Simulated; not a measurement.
All-electron atom: Lv in [Rn] 5f14 6d10 7s2 7p2 7d2 (a chosen configuration; the ground configuration is not known).

Method: scalar-relativistic Kohn-Sham, exchange-only LDA, spin-unpolarised, spherical densities, finite nucleus; Fermi nuclear charge, rms radius 6.12 fm (estimated from 0.836 A^(1/3) + 0.57 fm); computed with a radial shooting solver on a logarithmic mesh with Libxc functionals.

Energy parts (eV):
| part | energy |
|---|---|
| total | -1404303.95 |
| kinetic | 1922162.18 |
| electron-nucleus | -3799297.49 |
| Hartree | 491703.00 |
| exchange | -18871.64 |

Orbitals (lengths in bohr, moments of r in powers of bohr):
| orbital | occ. | eigenvalue (eV) | <r^4> |
|---|---|---|---|
| 1s | 2 | -211845.9 | 4.928e-08 |
| 2s | 2 | -43935.10 | 5.836e-06 |
| 2p | 6 | -32114.54 | 7.704e-06 |
| 3s | 2 | -11890.83 | 0.0002101 |
| 3p | 6 | -8754.256 | 0.0003329 |
| 3d | 10 | -6990.789 | 0.0002727 |
| 4s | 2 | -3469.725 | 0.003900 |
| 4p | 6 | -2456.569 | 0.006681 |
| 4d | 10 | -1787.329 | 0.008155 |
| 4f | 14 | -1184.631 | 0.007233 |
| 5s | 2 | -944.2837 | 0.05458 |
| 5p | 6 | -602.7203 | 0.1039 |
| 5d | 10 | -355.2262 | 0.1739 |
| 5f | 14 | -131.4687 | 0.3611 |
| 6s | 2 | -197.0676 | 0.8576 |
| 6p | 6 | -100.3170 | 2.152 |
| 6d | 10 | -32.1987 | 7.724 |
| 7s | 2 | -27.0227 | 24.83 |
| 7p | 2 | -9.4718 | 119.5 |
| 7d | 2 | -0.7076 | 4775 |

The highest occupied level is 7d at -0.708 eV. Summed over all electrons, <r^2> = 170.5 bohr^2, which gives a Langevin (diamagnetic) susceptibility term of -135 x 10^-6 cm^3/mol. The density falls to 0.001 e/bohr^3 at r = 5.43 bohr.

Time and hardware: the calculation behind this needed 0.13 s of wall time on one thread (processor not recorded).
